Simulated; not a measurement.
Reactions of ClFH₅NSi₂, SMILES `F[SiH2]N[SiH2]Cl`.

Computed with an electronic-structure code on PBE0-D4/def2-TZVP structures; ΔE is electronic, products minus reactants. CBS: MP2 limit from def2 TZ/QZ plus the TZ coupled-cluster correction, frozen cores. This one scheme is used for every species. Elements past krypton have def2 core potentials. For Sn outer-core shells are correlated without core-valence functions, which leaves a few kJ/mol of doubt a bond. Each species was taken in one conformer, which may not be the lowest. Close contacts that the SMILES don't draw, and that count in the energies: O···B 1.68 Å in `BCO`.

| reaction | CCSD/CBS(def2) (kcal/mol) | CCSD(T)/CBS(def2) (kcal/mol) |
| --- | --- | --- |
| `F[SiH2]N[SiH2]Cl` + `F[SiH](F)[SiH](Cl)Cl` → `Cl[SiH2][SiH](Cl)Cl` + `F[SiH2]N[SiH](F)F` | -7.3 | -7.2 |
| `F[SiH2]N[SiH2]Cl` + `O[SiH](O)F` → `O[SiH](F)O[SiH2]Cl` + `N[SiH2]F` | -13.4 | -13.0 |
| `F[SiH2]N[SiH2]Cl` + `BC1CO1` → `F[SiH2]C1CO1` + `BN[SiH2]Cl` | -9.2 | -9.5 |
| `F[SiH2]N[SiH2]Cl` + `OC[SiH2]S` → `[SiH3]N[SiH2]Cl` + `OC(F)[SiH2]S` | 50.0 | 49.1 |
| `F[SiH2]N[SiH2]Cl` + `[CH3][AlH][CH2]F` → `[CH3][AlH][SiH2]F` + `FCN[SiH2]Cl` | 24.5 | 24.3 |
| `F[SiH2]N[SiH2]Cl` + `C[O][SnH]([Cl])[S]C` → `CO[SiH2]N[SiH2]Cl` + `C[S][SnH]([F])[Cl]` | 2.1 | 2.3 |
| `F[SiH2]N[SiH2]Cl` + `F[Si](F)(S)Cl` → `F[Si](F)(Cl)S[SiH2]Cl` + `N[SiH2]F` | 1.3 | 0.7 |
| `F[SiH2]N[SiH2]Cl` + `O[SiH](O)[SiH2][SiH3]` → `O[SiH](O)[SiH2]Cl` + `F[SiH2]N[SiH2][SiH3]` | 7.5 | 7.9 |
| `F[SiH2]N[SiH2]Cl` + `BCO` → `OC[SiH2]Cl` + `BN[SiH2]F` | -13.2 | -12.5 |
| `F[SiH2]N[SiH2]Cl` + `CO[Si](F)(Cl)Cl` → `CO[SiH2]N[SiH2]F` + `F[Si](Cl)(Cl)Cl` | 6.1 | 5.9 |

Largest T1 diagnostic: 0.013, for `O[SiH](O)[SiH2][SiH3]`.

Wall-clock times of runs on species here (5 to 14 atoms): PBE0-D4/def2-TZVP relaxation (30 runs), 12 s to 2 min each on 2 to 4 threads, plus one NVIDIA H100 GPU for 5 of the runs; PBE0-D4/def2-TZVP vibrational analysis (21 runs), 43 s to 2.6 min each on 2 to 4 threads. They ran on various AMD EPYC, Arm Neoverse and Intel Xeon processors (where recorded). Some hosts and some GPUs were shared with other jobs. The program was a development build.
